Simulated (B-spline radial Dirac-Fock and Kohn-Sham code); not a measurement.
Bk: non-radiative channels of the 2s vacancy

System: the Bk atom in the configuration 1s2 2s2 2p6 3s2 3p6 3d10 4s2 4p6 4d10 4f14 5s2 5p6 5d10 5f9 6s2 6p6 7s2.

The run's input, task.json:

```json
{"items": [{
  "Z": 97,
  "q": 0,
  "cfg": [[1, 0, 2], [2, 0, 2], [2, 1, 6], [3, 0, 2], [3, 1, 6], [3, 2, 10], [4, 0, 2], [4, 1, 6], [4, 2, 10], [4, 3, 14], [5, 0, 2], [5, 1, 6], [5, 2, 10], [5, 3, 9], [6, 0, 2], [6, 1, 6], [7, 0, 2]],
  "A": 247,
  "rrms": 5.8153,
  "do": ["binding", "quiet", "decay"],
  "holes": ["K", "L1", "L2", "L3", "M1", "M2", "M3", "M4", "M5", "N1", "N2", "N3", "N4", "N5", "N6", "N7"]
}]}
```

Run with: `python xray_run.py task.json out`

Model: one-electron (LDA, Dirac) transition rates at Dirac-Fock energies. Program: a radial finite-basis atomic code. Kinetic energies are configuration averages from the vacuum level; the two-hole energies are estimated from single-hole states.

```csv
transition,kinetic energy (eV),width (meV),share (%)
L1-L2N6,336.8,198,1.4
L1-L2N7,352.7,266,1.9
L1-L2O1,461.9,90.9,0.7
L1-L3M3,722.1,425,3.1
L1-L3M4,1328.6,3400,24.6
L1-L3M5,1567.5,4060,29.4
L1-L3N1,4018.0,252,1.8
L1-L3N2,4202.1,101,0.7
L1-L3N3,4524.9,116,0.8
L1-L3N4,4817.3,550,4.0
L1-L3N5,4877.5,640,4.6
L1-L3N6,5272.3,337,2.4
L1-L3N7,5288.3,400,2.9
L1-L3O4,5672.9,110,0.8
L1-L3O5,5685.5,126,0.9
L1-M1M1,12055.5,87.3,0.6
L1-M1M2,12476.6,185,1.3
L1-M1M3,13647.7,253,1.8
L1-M1M4,14258.1,182,1.3
L1-M1M5,14486.4,211,1.5
L1-M2M5,14885.3,92.3,0.7
L1-M4M5,16674.1,281,2.0
L1-M5M5,16904.3,71.2,0.5
L1-M1N3,17411.5,67.0,0.5
```

Coster-Kronig rates are the weakest part of this model and often come out 1.5 to 2.5 times too large. The listed channels hold 91 % of the non-radiative rate. Summed by principal shells, of 13.8 eV in all: LLM 57.1 %, LLN 20.7 %, LMM 10.3 %, LLO 4.9 %, LMN 4.6 %, LMO 1.0 %.

Values without a named source are computed, but for edge energies of neutral atoms, which are taken from tables.
